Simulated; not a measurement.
Geometry optimisation, RKS revPBE/STO-3G.

Input file:

```yaml
crystal:
  periodic: [false, false, false]
  atoms:
    - { symbol: Si, position_ang: [1.5701, -1.8148, -0.4609] }
    - { symbol: C, position_ang: [1.0048, 0.0331, -0.6054] }
    - { symbol: C, position_ang: [-0.2635, 0.4602, 0.2004] }
    - { symbol: Si, position_ang: [-1.836, -0.0723, -0.4602] }
    - { symbol: S, position_ang: [-0.2596, 2.3034, 0.2281] }
    - { symbol: S, position_ang: [1.73303, 2.78211, -0.10977] }
    - { symbol: H, position_ang: [0.5049, -2.6338, -1.0686] }
    - { symbol: H, position_ang: [2.8417, -1.9676, -1.1954] }
    - { symbol: H, position_ang: [1.691, -2.1121, 0.9998] }
    - { symbol: H, position_ang: [0.877, 0.2753, -1.6443] }
    - { symbol: H, position_ang: [1.8735, 0.6043, -0.2406] }
    - { symbol: H, position_ang: [-0.1025, 0.1068, 1.2608] }
    - { symbol: H, position_ang: [-2.1264, 0.3708, -1.8867] }
    - { symbol: H, position_ang: [-2.024, -1.5537, -0.4033] }
    - { symbol: H, position_ang: [-3.0333, 0.4274, 0.3681] }
    - { symbol: H, position_ang: [1.74282, 2.85738, -1.46582] }
basis:
  gaussian: { orbitals: STO-3G }
hamiltonian:
  xc: revpbe
relax:
  f_tol: 0.015
  max_steps: 40
output:
  orbitals: {}
```

Command:

```bash
$ dft run input.yaml --threads 1 --pin off --max-ram 2048MiB --backend cpu --events-out ev --progress --plain --runs-dir out
```

Question: Where does it end, and by what steps?

Answer: The forces met the threshold. The force dipped under the threshold on the way, but the program's further checks kept it going. Limits of this set-up: minimal basis. After 15 steps the energy has fallen by 0.833 eV; H16 moved furthest, 0.80 Å.

```csv
step,energy less start (eV),largest force component (eV/Å),accepted
0,0.0000,5.055,yes
1,-0.6563,1.282,yes
2,-0.7378,0.414,yes
3,-0.7785,0.214,yes
4,-0.8066,0.216,yes
5,-0.7957,0.543,no
6,-0.8182,0.105,yes
7,-0.8252,0.094,yes
8,-0.8245,0.475,no
9,-0.8289,0.057,yes
10,-0.8307,0.155,yes
11,-0.8283,0.196,no
12,-0.8321,0.013,yes
13,-0.8324,0.022,yes
14,-0.8324,0.022,no
15,-0.8325,0.004,yes
```

```xyz
16
Properties=species:S:1:pos:R:3
Si 1.458 -1.849 -0.496
C 1.002 -0.035 -0.844
C -0.179 0.560 0.012
Si -1.892 -0.190 -0.390
S -0.345 2.414 -0.189
S 1.563 3.089 0.426
H 0.455 -2.760 -1.031
H 2.738 -2.151 -1.125
H 1.577 -2.072 0.940
H 0.782 0.091 -1.924
H 1.904 0.582 -0.637
H 0.039 0.353 1.086
H -2.172 -0.069 -1.815
H -1.921 -1.600 -0.020
H -2.928 0.508 0.361
H 2.111 3.194 -0.838
```

The run took 65 s on 1 thread of Arm Neoverse V2 (shared host), peak memory 0.14 GiB.
